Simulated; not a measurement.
Basis sets compared for trans-FeMe2(PF3)4 (C2H6F12FeP4). Total charge 0; singlet. Geometry PBE-D4/def2-SVP. The program on 2 threads of AMD EPYC 7R13 on a shared host and a share (18 GiB) of an NVIDIA H100 80GB HBM3; times are rough, and most runs start from earlier orbitals.

```tsv
atom	x (Å)	y (Å)	z (Å)
C1	1.350	1.359	-0.928
C2	-1.337	-1.379	0.917
F3	2.959	-1.004	0.736
F4	1.420	-2.830	0.372
F5	1.325	-1.558	2.429
F6	-2.822	0.056	-1.483
F7	-1.848	2.261	-1.347
F8	-2.848	1.268	0.614
F9	1.611	-1.458	-2.332
F10	-0.183	-0.067	-3.170
F11	-0.674	-2.229	-2.207
F12	-0.591	1.195	2.928
F13	-0.097	2.902	1.291
F14	1.688	1.553	2.216
Fe15	0.000	0.001	0.001
P16	1.384	-1.294	0.847
P17	-1.806	0.873	-0.541
P18	0.176	-0.914	-1.855
P19	0.234	1.355	1.558
H20	1.960	0.895	-1.728
H21	2.096	1.760	-0.215
H22	0.797	2.207	-1.371
H23	-1.619	-1.028	1.927
H24	-0.912	-2.398	1.014
H25	-2.262	-1.526	0.326
```

Single mean-field runs in def2-TZVP are fitted with def2-universal-jkfit. Another isomer (singlet) lies 0.24 eV lower at PBE0-D4/def2-TZVP; other spin states weren't run for this one.

Binding counts from free atoms (C triplet, F doublet, Fe quintet, P quartet, H doublet) in the same basis, without a counterpoise term.

```csv
level,functions,energy (Eh),HOMO (eV),LUMO (eV),binding per atom (eV),wall time
PBE-D4/def2-SVP,329,-3903.8887,-6.28,-3.01,4.07,5.5 s
PBE0-D4/def2-SVP,329,-3903.9291,-8.23,-1.91,3.78,7 s
```

**Question.** Estimate the rows for PBE-D4/def2-TZVP (with forces), PBE0-D4/def2-TZVP.

**Answer.** 
```json
{"level": "PBE-D4/def2-TZVP (with forces)", "functions": "663", "energy (Eh)": "-3906.2197", "HOMO (eV)": "-6.54", "LUMO (eV)": "-3.20", "binding per atom (eV)": "4.10", "wall time": "8.5 s"}
{"level": "PBE0-D4/def2-TZVP", "functions": "663", "energy (Eh)": "-3906.2483", "HOMO (eV)": "-8.29", "LUMO (eV)": "-2.00", "binding per atom (eV)": "3.85", "wall time": "10 s"}
```
